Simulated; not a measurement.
The numbers below are computed, except where a source is named.
Task: These are the eigenvalues of the occupied orbitals of an atom or ion with whole-number occupations (hartree). Level of theory: Dirac Kohn-Sham, LB94 model potential, spin-unpolarised, spherical densities, finite nucleus; Fermi nuclear charge, rms radius of each element as measured or else 0.836 A^(1/3) + 0.57 fm (a radial shooting solver on a logarithmic mesh with Libxc functionals).

orbital  eigenvalue
1s1/2     -4179.083
2s1/2     -800.0785
2p1/2     -773.5971
2p3/2     -639.3265
3s1/2     -221.0370
3p1/2     -208.7129
3p3/2     -177.8172
3d3/2     -157.8035
3d5/2     -151.4742
4s1/2     -74.81593
4p1/2     -69.23243
4p3/2     -61.14476
4d3/2     -52.08371
4d5/2     -50.56892
4f5/2     -38.68521
4f7/2     -38.28057
5s1/2     -34.59925
5p1/2     -32.25623

Which element is it, and in what charge state? The configuration may be excited. Open shells, if any, fill j = l - 1/2 first.

Result: Z = 91, protactinium, charge +27: Pa27+ in [Kr] 4d10 4f14 5s2 5p2. The list shows which subshells hold electrons but not how many an open one holds; the 1s level, -4179.1 hartree, gives Z - s = 91.4 by -(Z - s)^2/2, which with screening and relativity narrows Z to a few neighbours, and the depths of the outer levels then fix element, charge and occupations together.

The run behind this took 0.16 s on one thread (processor not recorded).
